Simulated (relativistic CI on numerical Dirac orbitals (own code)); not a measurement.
**Level scheme of Cn11+**

Calculated at this level of theory: Dirac-Coulomb-Breit CI, separate exchange-only KLI orbitals for each configuration, model QED, unscaled Slater integrals (own radial code, finite nucleus).

CI space (outside the closed core [Xe] 4f14 5d10): 5f¹⁴6s²6p⁶6d, 5f¹⁴6s²6p⁶7s, 5f¹⁴6s²6p⁶6f, 5f¹⁴6s²6p⁵6d², 5f¹⁴6s²6p⁶7p, 5f¹⁴6s²6p⁶6g, 5f¹⁴6s²6p⁶7d, 5f¹⁴6s²6p⁶5g, 5f¹⁴6s²6p⁵6d6f, 5f¹⁴6s²6p⁶8s, 5f¹³6s²6p⁶6d², 5f¹⁴6s6p⁶6d², 5f¹⁴6s²6p⁶8p, 5f¹⁴6s²6p⁵6d7s, 5f¹³6s²6p⁶6d5g, 5f¹⁴6s²6p⁶7f, 5f¹³6s²6p⁶6d7s, 5f¹⁴6s²6p⁵6d6g, 5f¹⁴6s²6p⁶9s, 5f¹⁴6s²6p⁵6d7p, 5f¹⁴6s6p⁶6d6f, 5f¹³6s²6p⁶6d7p. Double excitations out of closed p, d and f shells are left out; levels of such configurations are missing from the list, as are those of other unlisted configurations, and high levels can miss mixing partners.

The lowest level is 5f¹⁴6s²6p⁶6d ²D3/2, with 100 % of that term; Hund's rules for 5f¹⁴6s²6p⁶6d give ²D with J = 3/2, in agreement.

| No. | Configuration | Term | J | E (eV) | % | Landé g |
| --- | --- | --- | --- | --- | --- | --- |
| 1 | 5f¹⁴6s²6p⁶6d | ²D | 3/2 | 0.0000 | 100 | 0.798 |
| 2 | 5f¹⁴6s²6p⁶6d | ²D | 5/2 | 5.2546 | 100 | 1.200 |
| 3 | 5f¹⁴6s²6p⁶7s | ²S | 1/2 | 22.3435 | 99 | 2.001 |
| 4 | 5f¹⁴6s²6p⁶7p | ²P° | 1/2 | 37.4448 | 98 | 0.665 |
| 5 | 6p⁵6d²(3F) | ⁴D° | 1/2 | 49.5917 | 88 | 0.100 |
| 6 | 6p⁵6d²(3F) | ⁴D° | 3/2 | 49.6045 | 49 | 1.012 |
| 7 | 6p⁵6d²(3F) | ⁴F° | 5/2 | 50.8291 | 38 | 1.041 |
| 8 | 6p⁵6d²(3F) | ⁴G° | 7/2 | 51.6807 | 33 | 1.030 |
| 9 | 5f¹⁴6s²6p⁶7p | ²P° | 3/2 | 52.8147 | 99 | 1.333 |
| 10 | 6p⁵6d²(3F) | ⁴D° | 5/2 | 53.9114 | 42 | 1.283 |
| 11 | 6p⁵6d²(3P) | ⁴P° | 3/2 | 54.0152 | 31 | 1.394 |
| 12 | 6p⁵6d²(3P) | ⁴D° | 7/2 | 55.0854 | 42 | 1.277 |
| 13 | 6p⁵6d²(3F) | ⁴G° | 9/2 | 55.2763 | 70 | 1.184 |
| 14 | 6p⁵6d²(3P) | ⁴P° | 5/2 | 55.9199 | 37 | 1.190 |
| 15 | 6p⁵6d²(1D) | ²D° | 3/2 | 55.9498 | 39 | 1.068 |
| 16 | 6p⁵6d²(3F) | ⁴G° | 11/2 | 56.5937 | 50 | 1.181 |
| 17 | 5f¹⁴6s²6p⁶6f | ²F° | 5/2 | 56.8653 | 53 | 0.902 |
| 18 | 6p⁵6d²(3F) | ²G° | 7/2 | 56.8785 | 45 | 1.050 |
| 19 | 6p⁵6d²(3P) | ⁴P° | 1/2 | 57.7195 | 31 | 1.596 |
| 20 | 6p⁵6d²(1D) | ²F° | 7/2 | 58.4462 | 43 | 1.162 |
| 21 | 5f¹⁴6s²6p⁶6f | ²F° | 7/2 | 58.6606 | 57 | 1.206 |
| 22 | 6p⁵6d²(3P) | ⁴D° | 5/2 | 58.7938 | 41 | 1.227 |
| 23 | 6p⁵6d²(3P) | ²D° | 3/2 | 59.1474 | 35 | 1.348 |
| 24 | 6p⁵6d²(1G) | ²G° | 9/2 | 59.4057 | 54 | 1.156 |
| 25 | 6p⁵6d²(1G) | ²H° | 11/2 | 60.7963 | 50 | 1.181 |
| 26 | 6p⁵6d²(3P) | ²D° | 5/2 | 61.3714 | 54 | 1.215 |
| 27 | 6p⁵6d²(1G) | ²G° | 9/2 | 62.5422 | 54 | 1.144 |
| 28 | 6p⁵6d²(3P) | ²D° | 3/2 | 62.7776 | 47 | 0.864 |
| 29 | 6p⁵6d²(1D) | ²P° | 1/2 | 63.1951 | 61 | 1.161 |
| 30 | 6p⁵6d²(1D) | ²F° | 7/2 | 63.2114 | 47 | 1.222 |
| 31 | 6p⁵6d²(3P) | ²P° | 1/2 | 65.3848 | 64 | 0.738 |
| 32 | 6p⁵6d²(1G) | ²F° | 5/2 | 65.6416 | 56 | 0.858 |
| 33 | 6p⁵6d²(1S) | ²P° | 3/2 | 67.0147 | 61 | 1.272 |
| 34 | 6p⁵6d²(3F) | ²F° | 7/2 | 67.6257 | 37 | 1.116 |
| 35 | 6p⁵6d²(3P) | ²P° | 3/2 | 69.4146 | 54 | 1.346 |
| 36 | 6p⁵6d²(3F) | ²D° | 5/2 | 69.4450 | 57 | 1.180 |
| 37 | 5f¹⁴6s²6p⁵6d7s | ⁴P° | 1/2 | 71.9874 | 90 | 2.449 |
| 38 | 5f¹⁴6s²6p⁵6d7s | ⁴P° | 3/2 | 73.5481 | 65 | 1.536 |
| 39 | 5f¹⁴6s²6p⁶7d | ²D | 3/2 | 73.5561 | 99 | 0.799 |
| 40 | 5f¹⁴6s²6p⁵6d7s | ⁴D° | 5/2 | 74.8762 | 36 | 1.196 |
| 41 | 5f¹⁴6s²6p⁵6d7s | ⁴F° | 7/2 | 74.9007 | 53 | 1.223 |
| 42 | 5f¹⁴6s²6p⁵6d7s | ²P° | 1/2 | 75.3466 | 71 | 0.530 |
| 43 | 5f¹⁴6s²6p⁶7d | ²D | 5/2 | 75.7684 | 99 | 1.200 |
| 44 | 5f¹⁴6s²6p⁵6d7s | ²D° | 3/2 | 76.2214 | 51 | 0.863 |
| 45 | 5f¹⁴6s²6p⁵6d7s | ²F° | 5/2 | 76.2930 | 52 | 1.061 |

Energies count from the lowest computed level; ° marks odd parity. Percentages are summed over parent terms; the parents shown are those of the largest component, closed shells are left out there.

The mean weight of the leading LS term, summed over parents, in these 45 levels is 58 %, and that of the leading jj configuration (from the same eigenvectors) 88 %, so jj coupling describes them better and the LS labels are nominal.

At this charge transitions that keep the count of f electrons are usually good to a few per cent. Terms inside the open d or f shell come out 10 to 20 % too wide with unscaled integrals. Levels and lines within the n = 5 or 6 shells can be off by up to 10 % or somewhat more, and those that change n by about 2 %, since core polarisation is missing. Levels that differ in their count of f electrons can be misplaced by several ten thousand cm⁻¹, since the correlation energy of f electrons is missing or only estimated; rates across such gaps can be off by orders of magnitude.

LS names give the leading component of a level, which can be under half, so a name can repeat, a term be missing and a line seem to break the LS rules.

The calculation behind this took 5.5 s of wall time on one thread of Intel Xeon Platinum 8259CL (Skylake/Cascade Lake). The host was shared with other jobs, which can slow a run.
